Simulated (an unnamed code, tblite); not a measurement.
Removing an electron: Ga(NMe3)F3 (C3H9F3GaN). Total charge 0; singlet. Geometry: PBE-D4/def2-SVP. The unnamed code, gas phase; energy differences of separate SCF runs; the oxidised species was run as a doublet alone.

Cartesian coordinates in Å:
```
Ga 1.462 -1.091 0.470
N -0.143 0.107 -0.046
C -1.352 -0.749 -0.024
C -0.222 1.191 0.961
C 0.126 0.639 -1.402
H -2.257 -0.162 -0.293
H -1.466 -1.177 0.989
H -1.213 -1.579 -0.743
H -0.354 0.737 1.961
H 0.731 1.753 0.953
H -1.069 1.875 0.739
H 1.072 1.211 -1.378
H 0.247 -0.212 -2.099
H -0.705 1.294 -1.742
F 1.395 -2.303 -0.830
F 0.961 -1.627 2.091
F 2.789 0.092 0.394
```

The xTB rows come from tblite. Correlated methods freeze 16 core orbitals; core or outer-core shells of Ga are correlated, in sets that lack core-valence functions.

| level | −HOMO (eV) | vertical IE (eV) | −LUMO (eV) | HOMO–LUMO gap (eV) |
| --- | --- | --- | --- | --- |
| GFN1-xTB | 12.28 | 15.17 | 6.82 | 5.46 |
| GFN2-xTB | 12.34 | 15.14 | 6.79 | 5.55 |
| PBE-D4/def2-TZVP | 7.69 | 10.54 | 1.29 | 6.40 |
| PBE0-D4/def2-TZVP | 9.20 | 11.10 | 0.28 | 8.92 |
| B2PLYP/def2-TZVP | – | 11.25 | – | – |

Relaxing the oxidised species (PBE-D4/def2-SVP) changes its energy by -1.16 eV at PBE-D4/def2-TZVP, so the adiabatic ionisation energy to this nearest minimum is 9.38 eV. On the way the bond Ga1–N2 breaks. At PBE0-D4/def2-TZVP it is 9.58 eV.   Raw xTB energy differences between charge states are shifted by several eV; the methods need an empirical correction for them.

Timing (inputs of 17 atoms): wall time on AMD EPYC. For example: PBE-D4/def2-TZVP single point in the unnamed code (3 runs), 20 to 30 s each on 4 threads; PBE0-D4/def2-TZVP single point in the unnamed code (2 runs), 25 to 70 s each on 4 threads. The times give a sense of scale, and aren't a controlled comparison. The hosts were shared, and the unnamed code was a development build.
